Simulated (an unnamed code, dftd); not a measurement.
Species: BClF, charge 0, doublet. BClF (SMILES Cl[B]F, doublet).
B3LYP-D3(BJ)/def2-TZVP minimum from the unnamed code:
```
B
F 1 1.3038
Cl 1 1.7458 2 122.88
```
Charge 0, spin multiplicity 2.

Property: enthalpy of formation at 298 K (by atomisation, with harmonic B3LYP-D3(BJ) thermal terms and the atoms' measured values of the G2/97 table; no spin-orbit terms), in kJ/mol. Open shells are spin-unrestricted; no spin-orbit coupling. Cores are frozen in correlated methods. Rows without X2C or -DK are non-relativistic. CBS(X,Y): correlation extrapolated as X^-3, Hartree-Fock from the larger set (Q,5: extrapolated as (X+1)exp(-9√X)). A bracket is a step between two methods taken in the basis named. The functionals are non-relativistic, so their misses hold any scalar relativity. Double hybrids freeze cores in their MP2 part. '+ core + X2C': CCSD(T) terms for core correlation (cc-pwCVTZ, 1s frozen past Ne) and scalar relativity (cc-pVTZ-DK). For partners of very few electrons the exact lower level stands in for a higher one.

```json
[
 {"level": "PBE-D3(BJ)/def2-TZVPD", "program": "unnamed code + dftd3", "enthalpy of formation at 298 K (kJ/mol)": "-320.4", "difference against the last row": "-59.3"},
 {"level": "PBE-D4/def2-TZVPD", "program": "unnamed code + dftd4", "enthalpy of formation at 298 K (kJ/mol)": "-320.8", "difference against the last row": "-59.7"},
 {"level": "r2SCAN-D4/def2-TZVPD", "program": "unnamed code + dftd4", "enthalpy of formation at 298 K (kJ/mol)": "-302.2", "difference against the last row": "-41.1"},
 {"level": "CAM-B3LYP-D4/def2-TZVPD", "program": "unnamed code + dftd4", "enthalpy of formation at 298 K (kJ/mol)": "-268.1", "difference against the last row": "-7.0"},
 {"level": "B2GP-PLYP-D3(BJ)/def2-TZVPD", "program": "unnamed code + dftd3", "enthalpy of formation at 298 K (kJ/mol)": "-261.4", "difference against the last row": "-0.3"},
 {"level": "MP2/cc-pV(T+d)Z", "program": "unnamed code", "enthalpy of formation at 298 K (kJ/mol)": "-296.2", "difference against the last row": "-35.1"},
 {"level": "MP2/cc-pV(Q+d)Z", "program": "unnamed code", "enthalpy of formation at 298 K (kJ/mol)": "-314.4", "difference against the last row": "-53.3"},
 {"level": "MP2/CBS(cc-pV(T+d)Z,cc-pV(Q+d)Z)", "program": "unnamed code", "enthalpy of formation at 298 K (kJ/mol)": "-325.9", "difference against the last row": "-64.8"},
 {"level": "CCSD/CBS(cc-pV(Q+d)Z,cc-pV(5+d)Z)", "program": "unnamed code", "enthalpy of formation at 298 K (kJ/mol)": "-230.4", "difference against the last row": "30.7"},
 {"level": "CCSD(T)/cc-pV(T+d)Z", "program": "unnamed code", "enthalpy of formation at 298 K (kJ/mol)": "-224.4", "difference against the last row": "36.7"},
 {"level": "CCSD(T)/CBS(cc-pV(Q+d)Z,cc-pV(5+d)Z)", "program": "unnamed code", "enthalpy of formation at 298 K (kJ/mol)": "-257.3", "difference against the last row": "3.8"},
 {"level": "CCSDT(Q)/cc-pV(D+d)Z", "program": "unnamed code", "enthalpy of formation at 298 K (kJ/mol)": "-159.8", "difference against the last row": "101.3"},
 {"level": "CCSDT(Q)/cc-pV(T+d)Z", "program": "unnamed code", "enthalpy of formation at 298 K (kJ/mol)": "-224.8", "difference against the last row": "36.3"},
 {"level": "CCSD(T)/CBS(cc-pV(Q+d)Z,cc-pV(5+d)Z) + [CCSDT(Q) - CCSD(T)]/cc-pV(D+d)Z + core + X2C", "program": "unnamed code", "enthalpy of formation at 298 K (kJ/mol)": "-262.5", "difference against the last row": "-1.4"},
 {"level": "CCSD(T)/CBS(cc-pV(Q+d)Z,cc-pV(5+d)Z) + [CCSDT(Q) - CCSD(T)]/cc-pV(T+d)Z + core + X2C", "program": "unnamed code", "enthalpy of formation at 298 K (kJ/mol)": "-261.1", "difference against the last row": "0.0"}
]
```
